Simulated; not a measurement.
Harmonic frequencies (cm⁻¹) at PBE0-D4/def2-TZVP from the program: 185, 293, 354, 460, 622, 738, 826, 879, 960, 1204, 1397, 1710, 2432, 3186, 3292.

Each molecule was computed in one conformer, which needn't be the lowest.

Q: Which molecule is it?
A. `FCC=[Se]`
B. `C=[C]1[AlH][CH]1F`
C. `C=C(F)[SeH]`
D. `CC(F)=[Se]`

A: C.

Wall times of runs on species here: PBE0-D4/def2-TZVP vibrational analysis (4 runs), 60 s to 2.5 min each. They ran on 2 to 4 threads of AMD EPYC 7B13 or Arm Neoverse V1 (where recorded). Some shared hosts; development build.
